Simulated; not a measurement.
Consider the ligand exchange at the Sc–N bond: `C[N](C)[Sc]([NH2])[N](C)C` + H–F → `C[N](C)[Sc]([F])[N](C)C` + NH₃.

Isolated molecules relaxed with PBE0-D4/def2-TZVP; ΔE leaves out vibrations. CCSD(T)/CBS adds triple-zeta CCSD(T) − MP2 to the extrapolated MP2 energy (def2 sets, frozen cores). This one scheme is used for every species. DFT in def2-TZVPP. For Sc outer-core shells are correlated without core-valence functions, which leaves a few kJ/mol of doubt a bond. Scalar relativity is left out up to krypton. Each species was taken in one conformer, which may not be the lowest.

`C[N](C)[Sc]([NH2])[N](C)C`:

```xyz
22

C    -1.089    2.152    1.809
N    -0.861    1.424    0.586
C    -1.545    2.032   -0.522
Sc    0.294   -0.203    0.643
N     1.094   -0.758    2.396
N     0.682   -1.299   -0.979
C     1.533   -2.456   -0.844
C     0.237   -1.130   -2.335
H    -0.565    1.683    2.651
H    -2.157    2.193    2.078
H    -0.733    3.193    1.748
H    -2.635    2.070   -0.367
H    -1.369    1.476   -1.448
H    -1.213    3.068   -0.697
H     1.693   -1.556    2.562
H     0.978   -0.294    3.288
H     1.019   -3.387   -1.130
H     1.868   -2.579    0.193
H     2.437   -2.383   -1.470
H     1.079   -0.995   -3.035
H    -0.408   -0.251   -2.432
H    -0.338   -1.998   -2.695
```

H–F:

```xyz
2

F     0.448   -0.103    0.011
H    -0.448    0.103   -0.011
```

`C[N](C)[Sc]([F])[N](C)C`:

Cartesian coordinates in Å:
```
C 0.454 3.055 0.239
N 0.409 1.687 -0.223
C 0.980 1.557 -1.537
Sc -0.384 0.296 0.954
F -1.057 0.814 2.618
N -0.496 -1.620 0.440
C -1.101 -2.558 1.356
C -0.049 -2.272 -0.762
H 0.018 3.148 1.239
H 1.486 3.437 0.294
H -0.103 3.732 -0.427
H 0.943 0.520 -1.884
H 2.035 1.872 -1.562
H 0.446 2.169 -2.281
H -1.977 -3.058 0.914
H -1.438 -2.056 2.269
H -0.398 -3.350 1.658
H 0.410 -1.559 -1.453
H 0.699 -3.053 -0.553
H -0.878 -2.760 -1.299
```

NH₃:

Cartesian coordinates in Å:
```
N 0.030 -0.142 0.242
H -0.148 -0.762 -0.539
H -0.742 0.512 0.284
H 0.860 0.392 0.013
```

CCSD(T)/CBS gives -129.6 kJ/mol.

Q: Another level gave -144.3 kJ/mol. Which?
A. CCSD(T)/def2-TZVPP
B. ωB97X-V/def2-TZVPP
C. LC-ωPBE/def2-TZVPP
D. r2SCAN0-D4/def2-TZVPP

A: B. ωB97X-V -144.3, CCSD(T)/def2-TZVPP -131.8, r2SCAN0-D4 -140.1, LC-ωPBE -150.1 kJ/mol.

Largest T1 diagnostic among the species: 0.015.

From r2SCAN to r2SCAN0 (25 % exact exchange), in def2-TZVPP and without D4, ΔE moves by +3.8 kJ/mol. In def2-TZVPP, CCSD(T) changes the Hartree–Fock value by +14.8 kJ/mol (the triples alone add +1.8 kJ/mol) and MP2 changes it by +16.3 kJ/mol. Leaving LDA and LC-ωPBE aside and taking each functional with its dispersion term where it has one, the values, not all of them listed here, spread over 9.7 kJ/mol, from B97M-V to revPBE-D4. LDA lies +7.5 kJ/mol from PBE without D4.

CCSD(T)/CBS has its own doubt, a few kJ/mol and more with outer-core shells, so smaller differences from it don't rank the levels.

Wall-clock times of runs on species here (2 to 22 atoms): revPBE-D4/def2-TZVPP single point (4 runs), 0.15 to 6 s each on 2 to 4 threads, plus one NVIDIA H100 GPU for 2 of the runs; PBE-D4/def2-TZVPP single point (4 runs), 0.2 to 6.5 s each on 2 to 4 threads, plus one NVIDIA H100 GPU for 2 of the runs; B97M-V/def2-TZVPP single point (4 runs), 0.45 to 9 s each on 2 to 4 threads, plus one NVIDIA H100 GPU for 2 of the runs; LC-wPBE/def2-TZVPP single point (3 runs), 0.75 to 6.5 s each on 2 to 4 threads, plus one NVIDIA H100 GPU for 2 of the runs; PBE0-D4/def2-TZVP vibrational analysis (2 runs), 1.2 to 7.5 s each on 2 threads; CCSD(T)/def2-TZVPP single point (4 runs), 0.25 to 88 s each on 2 to 4 threads, plus one NVIDIA H100 GPU for 2 of the runs. The processor was AMD EPYC 7R13 (where recorded). Some hosts and some GPUs were shared, so the times are rough. The program was a development build.
